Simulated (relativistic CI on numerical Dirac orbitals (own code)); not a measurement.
## Slater and spin-orbit integrals, Rg³⁷⁺

These numbers are calculated, not measured: Dirac-Coulomb-Breit CI, orbitals from a KLI potential per configuration, a model potential for QED, unscaled Slater integrals (own radial code, finite nucleus).

Slater integrals F^k, G^k are unscaled and averaged over j, outside the closed core [Kr] 4d10 4f14; ζ comes from projecting the Hamiltonian with its Breit term on Σ l·s of the shell.

- 5s2 5p6 5d6: F^2(5d,5d) = 192970, F^4(5d,5d) = 133790, ζ(5d) = 118470 cm⁻¹; <r>(5d) = 0.5357, <r^2>(5d) = 0.323 (bohr units).
- 5s2 5p6 5d5 5f: F^2(5d,5d) = 192980, F^4(5d,5d) = 133790, ζ(5d) = 118690, F^2(5d,5f) = 185400, F^4(5d,5f) = 127230, G^1(5d,5f) = 227980, G^3(5d,5f) = 147630, G^5(5d,5f) = 108510, ζ(5f) = 21872 cm⁻¹; <r>(5d) = 0.5356, <r^2>(5d) = 0.3229, <r>(5f) = 0.5626, <r^2>(5f) = 0.359 (bohr units).
- 5s2 5p5 5d7: ζ(5p) = 1.2347e+06, F^2(5d,5d) = 193040, F^4(5d,5d) = 133830, F^2(5p,5d) = 198430, G^1(5p,5d) = 242250, G^3(5p,5d) = 155290, ζ(5d) = 118920 cm⁻¹; <r>(5p) = 0.4916, <r^2>(5p) = 0.2716, <r>(5d) = 0.5354, <r^2>(5d) = 0.3227 (bohr units).

(1) Give the Racah parameters of the d shell in 5s2 5p6 5d6.

Averages of the first 10 configurations, taken without configuration mixing, which lowers the lowest level and can move excited configurations by several eV; other configurations of the list can lie among them:

```
    Configuration  Parity  States  Average energy above the lowest level (eV)
      5s2 5p6 5d6    even     210                                        62.5
   5s2 5p6 5d5 5f     odd    3528                                       288.4
      5s2 5p5 5d7     odd     720                                       334.2
      5s2 5p4 5d8    even     675                                       608.6
   5s2 5p6 5d5 5g    even    4536                                       500.4
   5s2 5p6 5d5 6s    even     504                                       334.8
       5s 5p6 5d7    even     240                                       603.7
5s2 5p6 5d4 5f 6s     odd    5880                                       562.0
   5s2 5p6 5d5 6p     odd    1512                                       453.0
  5s2 5p6 5d4 6s2    even     210                                       611.3
```

Results:

(1) B = F²/49 − 5F⁴/441 = 2421 cm⁻¹ and C = 35F⁴/441 = 10618 cm⁻¹.

The calculation behind this took 1.7 s of wall time on one thread (processor not recorded).
